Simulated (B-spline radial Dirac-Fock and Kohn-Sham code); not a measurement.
**Es⁷⁺: scattering cross sections and density moments**

System: the Es⁷⁺ ion, configuration 1s2 2s2 2p6 3s2 3p6 3d10 4s2 4p6 4d10 4f14 5s2 5p6 5d10 5f6 6s2 6p6.

Model: Dirac-Fock densities. Program: a radial B-spline solver.

| Quantity | Value |
| --- | --- |
| Sum of ⟨r⟩ | 41.82 bohr |
| Sum of ⟨r²⟩ | 36.75 bohr² |
| Sum of ⟨1/r⟩ | 898.47 per bohr |
| Langevin diamagnetic susceptibility | -29.1 × 10⁻⁶ cm³/mol |
| Lamb shielding (α²/3)Σ⟨1/r⟩ | 15950 ppm |

Coherent scattering is the Thomson cross section weighted by f₀², without anomalous dispersion; incoherent scattering is Klein-Nishina weighted by S. The Lamb formula is the non-relativistic shielding expression. Electron correlation is left out.

```
hν (keV)  coherent (b)  incoherent (b)  incoherent per electron (b)
       1          5526          0.5513                      0.00599
  8.0478          2975           11.78                        0.128
      10          2513           14.28                        0.155
 17.4793          1469           21.69                        0.236
      20          1260           23.53                        0.256
      50         365.2           33.97                        0.369
     100         121.0           36.63                        0.398
     200         36.75           33.83                        0.368
```

Values without a named source are computed, but for edge energies of neutral atoms, which are taken from tables.
